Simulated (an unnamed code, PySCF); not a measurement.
Energy difference R1 → P1 + P2, each structure at its B3LYP-D3(BJ)/def2-TZVP stationary point, reached from a drawn start (curvature not checked).
P1: CH4 (SMILES C), charge 0, multiplicity 1.
P2, CH2O (SMILES C=O) (charge 0, multiplicity 1):
```
atom   x (Å)    y (Å)    z (Å)
----  ------  -------  -------
O     0.0000   0.0000   1.1930
C     0.0000   0.0000  -0.0059
H     0.0000   0.9388  -0.5935
H     0.0000  -0.9388  -0.5935
```
R1, C2H6O (SMILES COC) (charge 0, multiplicity 1):
```xyz
9

C      1.1684     0.0559    -0.0835
O     -0.0359     0.2560    -0.7878
C     -1.1724    -0.0275    -0.0041
H      1.2719    -0.9863     0.2472
H      1.2303     0.7066     0.7993
H      1.9868     0.2968    -0.7603
H     -1.1789    -1.0737     0.3303
H     -2.0498     0.1529    -0.6234
H     -1.2205     0.6192     0.8824
```

P less R. No zero-point or thermal terms.

Cores are frozen in the correlated methods.

Programs: unnamed code (Gaussian basis) for Hartree–Fock, density functionals and correlated methods; PySCF for the D3/D4 terms. All values are computed, each at the level named.

Q: What is the computed reaction energy (SCS-MP2/cc-pVTZ)?

A: 2.1 kcal/mol

Q: What reaction energy does revPBE-D4/def2-TZVPP give?

A: 3.3 kcal/mol

Q: What is the computed reaction energy (B2PLYP-D4/def2-TZVPP)?

A: 2.9 kcal/mol

The unnamed code is a first-principles code.
